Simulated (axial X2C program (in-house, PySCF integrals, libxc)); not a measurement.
**Working with the constants of RfCl**

A bond curve at the PBE0 level, non-relativistic, was computed with an axial X2C code built on PySCF integrals (basis Rf dyall-v2z [11s10p9d7f], Cl dyall-v2z [6s6p1d] (cores contracted in-house)) for the state M_S = 3/2, Λ = 0 (beyond evenly filled blocks: σα, δ+α, δ-α). Its fit gives Re = 2.4314 Å, ωe = 331.7 cm⁻¹, ωexe = 1.04 cm⁻¹ and αe = 3.799e-04 cm⁻¹; the masses are 267.0000 and 34.9689 u. The Hamiltonian is X2C with the speed of light multiplied by 100, the non-relativistic limit, so these are model numbers and not those of the real molecule.

Question: Find the reduced mass, Be and the force constant.

Answer: From the PBE0 values: μ = 30.9194 u. Be = 16.8576/(μ Re²) = 0.09223 cm⁻¹. k = 5.8918×10⁻⁷ μ ωe² = 2 mdyn/Å.

Question: Where do the fundamental and the first overtone lie?

Answer: ν(1←0) = ωe − 2ωexe = 329.6 cm⁻¹; ν(2←0) = 2ωe − 6ωexe = 657.2 cm⁻¹.

Question: The dipole moment p changes by 6.83 D/Å at Re. What harmonic infrared intensity follows?

Answer: I = 42.256 × (dp/dR)²/μ = 64 km/mol.

Question: A Morse curve ties αe to the other constants (Pekeris). How well does that hold?

Answer: αe(Morse) = 6Be²/ωe × (√(ωexe/Be) − 1) = 3.628e-04 cm⁻¹; the PBE0 curve gives 3.799e-04 cm⁻¹, a ratio of 0.95.

Question: Estimate De from a Morse curve and compare with the computed well depth of 4.776 eV to Rf + Cl.

Answer: De(Morse) = ωe²/(4ωexe) = 3.279 eV against 4.776 eV computed, a ratio of 0.69. The extrapolation falls short: long-range attraction (ionic or ion–induced dipole) or a change of character along the curve can cause this.

One determinant describes the state; a PBE0 search over occupations chose it and may have missed a lower one. De is counted from the lowest determinant-based energies of the atoms at the same level, without counterpoise correction. Other states lie close and PBE0, whose exact exchange favours high spin, may order them wrongly; the determinant shown need not be the ground state. The nearest other spin-free determinant of the search, M_S = 3/2, Λ = 3, lies 0.31 eV up at the distance of the search. The functionals have no current-density term, which raises determinants with orbital currents, atoms included.

Time and hardware: the calculation behind this (2 atoms in its input) took 9.5 s on one thread of Arm Neoverse N1. The host was shared, so the time is rough.
